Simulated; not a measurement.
Cost and result up the ladder for Cu(amdMe)(C2H2) (C₆H₁₁CuN₂) (20 atoms). The state is a singlet with charge 0. Geometry: r2SCAN-D4/def2-SVP.

```xyz
20

Cu    0.7897   -1.3970   -0.3015
N     0.4588    0.0597    0.9971
C     0.7236    0.5928    2.3009
C    -0.3671    0.6453    0.1301
C    -1.0847    1.9318    0.4305
N    -0.4645   -0.0364   -1.0097
C    -1.2748    0.3697   -2.1215
H     1.1282    1.6263    2.2789
H     1.4739   -0.0321    2.8082
H    -0.1717    0.6146    2.9581
H    -0.3572    2.7480    0.5774
H    -1.6551    1.8418    1.3696
H    -1.7740    2.2211   -0.3736
H    -1.1688   -0.3649   -2.9340
H    -0.9843    1.3543   -2.5430
H    -2.3572    0.4246   -1.8825
C     1.4007   -2.9859   -1.2041
C     1.9279   -2.9328   -0.0576
H     1.2013   -3.4088   -2.1836
H     2.5552   -3.2722    0.7604
```

The program on 4 threads of Arm Neoverse V1 on a shared host. Times are rough, and most runs start from the orbitals of an earlier one. No level here is sound enough to serve as a yardstick. Binding counts from free atoms at the same level (Cu doublet, N quartet, C triplet, H doublet; other spins of the atoms weren't run), without zero-point energy or a counterpoise term.

HSE06 is defined as in plane-wave codes, on full-range PBE exchange.

Run but left out: HF/STO-3G (restricted singlet, unstable in another Hartree–Fock run and untested here); MP2/def2-TZVP (restricted singlet, unstable towards broken spin symmetry).

```tsv
level	functions	binding energy per atom (eV)	remarks
r2SCAN-D4/def2-TZVP	359	4.14	restricted SCF unstable in HF
ωB97X-V/def2-TZVP	359	4.12	restricted SCF unstable in HF
PBE0-D4/def2-SVP	198	4.21	restricted SCF unstable in HF
PBE-D4/def2-TZVP (with forces)	359	4.26	restricted SCF unstable in HF
PBE-D4/def2-TZVPD	443	4.26	restricted SCF unstable in HF
PBE0-D4/def2-TZVP	359	4.14	restricted SCF unstable in HF
r2SCAN0-D4/def2-TZVP	359	4.05	restricted SCF unstable in HF
PBE-D4/def2-SVP	198	4.33	restricted SCF unstable in HF
HSE06-D4/def2-TZVP	359	4.15	restricted SCF unstable in HF
PBE0-D4/def2-TZVPD	443	4.15	restricted SCF unstable in HF
```

(1) Estimate how long each takes.

Answers

(1) PBE-D4/def2-SVP 3.4 s; PBE0-D4/def2-SVP 5.5 s; PBE-D4/def2-TZVP (with forces) 8.5 s; PBE-D4/def2-TZVPD 12 s; r2SCAN-D4/def2-TZVP 13 s; PBE0-D4/def2-TZVP 14 s; HSE06-D4/def2-TZVP 14 s; r2SCAN0-D4/def2-TZVP 18 s; PBE0-D4/def2-TZVPD 21 s; ωB97X-V/def2-TZVP 29 s. On shared hardware such times vary by a factor of up to 3.
